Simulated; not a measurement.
Reactions of C₄H₉B (`BC=CCC`).

Calculated with an electronic-structure code (gas phase, PBE0-D4/def2-TZVP geometries, no zero-point term in ΔE). CBS: MP2 limit from def2 TZ/QZ plus the TZ coupled-cluster correction, frozen cores. This one scheme is used for every species. Double bonds are as drawn, so ΔE can hold a change between cis and trans. Functionals use def2-TZVPP. For Br outer-core shells are correlated without core-valence functions, which leaves a few kJ/mol of doubt a bond. Scalar relativity is left out up to krypton. One conformer a species, not always the lowest.

```csv
reaction,ωB97X-V (kJ/mol),PBE-D4 (kJ/mol),r2SCAN-D4 (kJ/mol)
`B/C=C/CC` + `CCBr` → `BCCBr` + `C=CCC`,32,37,37
`B/C=C/CC` + `[AlH2][N]1C[SiH2]1` → `BN1C[SiH2]1` + `CC/C=[CH]/[AlH2]`,-8,-12,-6
`B/C=C/CC` + `N=CO` → `BN=CO` + `C=CCC`,-73,-83,-80
`B/C=C/CC` + CH₃SH → `BSC` + `C=CCC`,-73,-80,-78
`B/C=C/CC` + H₂ → `BC=C` + `CC`,-42,-35,-37
`B/C=C/CC` + `F[SiH2]N[SiH3]` → `BN([SiH3])[SiH2]F` + `C=CCC`,-84,-81,-81
`B/C=C/CC` + `[BH2][AlH2]` → `BB` + `CC/C=[CH]/[AlH2]`,-10,-9,-13
`B/C=C/CC` + `BC(O)[SiH3]` → `BC([SiH3])OC` + `B/C=C/C`,37,34,35
`B/C=C/CC` + `C[S][Zn][SH]` → `C[S][Zn][S]C` + `B/C=C/C`,25,19,22
`B/C=C/CC` + H–F → `B/C=C/CF` + CH₄,29,32,28
```

**Question.** Give the CCSD(T)/CBS values in the same order. (Best estimate.)

**Answer.** Computed: 32, -6, -72, -76, -41, -87, -7, 42, 26, 45 kJ/mol.

Largest T1 diagnostic: 0.015, for `BN=CO`.

Wall-clock times of runs on species here: PBE0-D4/def2-TZVP vibrational analysis (20 runs), 0.15 s to 3.1 min each. They ran on 2 to 4 threads of various AMD EPYC, Arm Neoverse and Intel Xeon processors (where recorded), plus one NVIDIA H100 GPU for 2 of the runs. Some shared hosts and GPUs; development build.
